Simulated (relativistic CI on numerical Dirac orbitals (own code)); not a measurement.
## Electric-dipole transitions in Th¹⁶⁺

Computed by Dirac-Coulomb-Breit CI, separate exchange-only KLI orbitals for each configuration, QED by a radiative potential, unscaled Slater integrals (own radial code, finite nucleus).

Configurations in the expansion (outside the closed core [Kr] 4d10 4f14): 5s2 5p6 5d6, 5s2 5p6 5d5 5f, 5s2 5p5 5d7, 5s2 5p6 5d5 6s, 5s2 5p4 5d8, 5s2 5p6 5d5 5g, 5s2 5p6 5d5 6p, 5s2 5p6 5d4 6s2, 5s 5p6 5d7, 5s2 5p6 5d4 5f 6s, 5s2 5p6 5d5 6d, 5p6 5d8, 5s2 5p6 5d5 7s, 5s 5p6 5d5 6s2, 5s 5p6 5d6 6s, 5p6 5d7 6s. Levels of other configurations are missing.

```csv
λ vac (Å),Lower,Upper,A (s⁻¹),gf,Branching (%)
109.23,5s2 5p6 5d6 5D_4 [1],5s2 5p5 5d7 3D°_3 [199],5.09e+09,6.38e-02,41.2
111.30,5s2 5p6 5d6 5D_4 [1],5s2 5p6 5d5 5f 5F°_3 [173],3.55e+09,4.61e-02,33.8
111.46,5s2 5p6 5d6 5D_4 [1],5s2 5p6 5d5 6p 3G°_3 [171],1.14e+10,1.49e-01,61.3
112.27,5s2 5p6 5d6 5D_4 [1],5s2 5p6 5d5 5f 5F°_5 [160],1.90e+09,3.95e-02,24.9
112.56,5s2 5p6 5d6 5D_4 [1],5s2 5p5 5d7 3G°_5 [156],2.37e+09,4.95e-02,39.0
113.35,5s2 5p6 5d6 3P_2 [2],5s2 5p6 5d5 5f 5G°_3 [164],3.30e+09,4.45e-02,37.8
114.07,5s2 5p6 5d6 5D_4 [1],5s2 5p6 5d5 5f 5I°_5 [141],2.69e+09,5.78e-02,44.1
114.60,5s2 5p6 5d6 5D_4 [1],5s2 5p6 5d5 5f 5I°_4 [134],1.86e+09,3.30e-02,55.4
114.60,5s2 5p6 5d6 3P_2 [2],5s2 5p5 5d7 3F°_3 [148],1.97e+09,2.72e-02,33.8
114.68,5s2 5p6 5d6 3P_2 [2],5s2 5p6 5d5 5f 5F°_2 [147],6.86e+09,6.77e-02,77.9
115.35,5s2 5p6 5d6 5D_4 [1],5s2 5p6 5d5 5f 3I°_5 [125],1.08e+10,2.37e-01,90.3
115.93,5s2 5p6 5d6 5D_3 [4],5s2 5p6 5d5 5f 3G°_3 [194],2.47e+09,3.49e-02,37.5
115.93,5s2 5p6 5d6 3P_2 [2],5s2 5p5 5d7 3F°_3 [136],4.80e+09,6.77e-02,54.8
116.03,5s2 5p6 5d6 5D_4 [1],5s2 5p6 5d5 5f 3G°_3 [123],2.36e+09,3.33e-02,18.3
117.50,5s2 5p6 5d6 3P_2 [2],5s2 5p6 5d5 5f 3G°_3 [123],8.60e+09,1.25e-01,66.6
117.64,5s2 5p6 5d6 5D_3 [4],5s2 5p6 5d5 5f 5H°_4 [175],2.74e+09,5.12e-02,49.8
117.77,5s2 5p6 5d6 3P_0 [3],5s2 5p6 5d5 5f 3D°_1 [146],6.63e+09,4.14e-02,71.4
117.98,5s2 5p6 5d6 3P_2 [2],5s2 5p6 5d5 5f 7F°_2 [119],1.09e+10,1.13e-01,78.9
118.12,5s2 5p6 5d6 5D_4 [1],5s2 5p6 5d5 5f 7F°_4 [107],4.89e+09,9.20e-02,75.5
118.50,5s2 5p6 5d6 5D_3 [4],5s2 5p6 5d5 5f 3D°_3 [167],2.65e+09,3.90e-02,38.9
118.66,5s2 5p6 5d6 5D_4 [1],5s2 5p5 5d7 5F°_4 [102],4.92e+09,9.35e-02,79.1
118.95,5s2 5p6 5d6 5D_4 [6],5s2 5p6 5d5 5f 5F°_3 [173],3.46e+09,5.14e-02,33.0
118.97,5s2 5p6 5d6 3G_5 [7],5s2 5p6 5d5 5f 5H°_5 [193],4.79e+09,1.12e-01,81.7
119.58,5s2 5p6 5d6 5D_4 [6],5s2 5p6 5d5 5f 7F°_4 [166],3.56e+09,6.87e-02,62.5
119.98,5s2 5p6 5d6 5D_4 [1],5s2 5p5 5d7 5G°_5 [97],2.15e+09,5.10e-02,71.2
120.18,5s2 5p6 5d6 5D_4 [1],5s2 5p5 5d7 5G°_5 [93],3.79e+09,9.02e-02,69.4
120.19,5s2 5p6 5d6 3P_2 [2],5s2 5p6 5d5 5f 7F°_1 [103],5.35e+09,3.47e-02,78.6
120.33,5s2 5p6 5d6 5D_4 [1],5s2 5p6 5d5 5f 3H°_4 [92],2.19e+09,4.28e-02,75.7
120.52,5s2 5p6 5d6 3G_5 [7],5s2 5p6 5d5 5f 3H°_6 [176],1.43e+09,4.06e-02,74.6
122.11,5s2 5p6 5d6 5D_4 [6],5s2 5p6 5d5 5f 5I°_5 [141],2.08e+09,5.11e-02,34.1
122.46,5s2 5p6 5d6 3H_6 [8],5s2 5p6 5d5 5f 5I°_7 [161],1.24e+09,4.17e-02,99.6
123.48,5s2 5p6 5d6 3H_6 [8],5s2 5p5 5d7 1H°_5 [149],3.55e+09,8.92e-02,56.7
125.37,5s2 5p6 5d6 5D_4 [1],5s2 5p5 5d7 5D°_4 [71],1.63e+09,3.46e-02,55.0
125.73,5s2 5p6 5d6 5D_4 [6],5s2 5p5 5d7 5D°_4 [115],2.04e+09,4.35e-02,52.2
126.99,5s2 5p6 5d6 3G_5 [7],5s2 5p5 5d7 3H°_5 [120],2.21e+09,5.89e-02,59.1
127.09,5s2 5p6 5d6 3P_2 [2],5s2 5p5 5d7 3P°_2 [70],3.47e+09,4.20e-02,66.0
506.48,5s2 5p6 5d5 6s 7S_3 [35],5s2 5p5 5d7 5D°_3 [113],1.24e+09,3.35e-01,26.5
510.00,5s2 5p6 5d5 6s 7S_3 [35],5s2 5p5 5d7 3G°_3 [112],1.57e+09,4.28e-01,24.8
510.33,5s2 5p6 5d5 6s 7S_3 [37],5s2 5p6 5d5 6p 3G°_3 [171],2.74e+09,7.50e-01,14.8
514.53,5s2 5p6 5d5 6s 7S_3 [35],5s2 5p5 5d7 3D°_3 [111],4.89e+08,1.36e-01,8.9
516.46,5s2 5p6 5d5 6s 7S_3 [35],5s2 5p6 5d5 6p 7P°_2 [110],4.85e+09,9.69e-01,57.0
525.71,5s2 5p6 5d5 6s 7S_3 [37],5s2 5p6 5d5 6p 7P°_2 [162],4.39e+09,9.09e-01,47.1
527.06,5s2 5p6 5d5 6s 5G_4 [39],5s2 5p6 5d5 5f 5H°_4 [195],3.93e+08,1.47e-01,8.7
561.28,5s2 5p6 5d5 6s 3P_2 [36],5s2 5p6 5d5 6p 7P°_2 [110],1.21e+09,2.87e-01,14.3
561.56,5s2 5p6 5d5 6s 5S_2 [38],5s2 5p6 5d5 6p 7P°_2 [162],1.05e+09,2.48e-01,11.2
```

Terms are leading LS components. Brackets give the number of a level in order of energy, since labels repeat. The list gives strong lines, with weight on those to low levels, without lines whose two gauges differ by over a factor of 2.5, among the lowest 200 of 2842 levels, so that lines to higher ones, which can be the strongest, are missing. Levels whose partners in the same complex of configurations lie outside the list can be far off, and so can their lines. Rates are taken at the computed energies, electric ones in the length gauge.

At this charge energies of transitions that change n are usually good to better than 1 %, and those within a shell (Δn = 0) to a few per cent. Terms inside the open d or f shell come out 10 to 20 % too wide with unscaled integrals.

LS names give the leading component of a level, which can be under half, so a name can repeat, a term be missing and a line seem to break the LS rules.

Cost: the run behind this took 6.7 s (wall time) on one thread (processor not recorded).
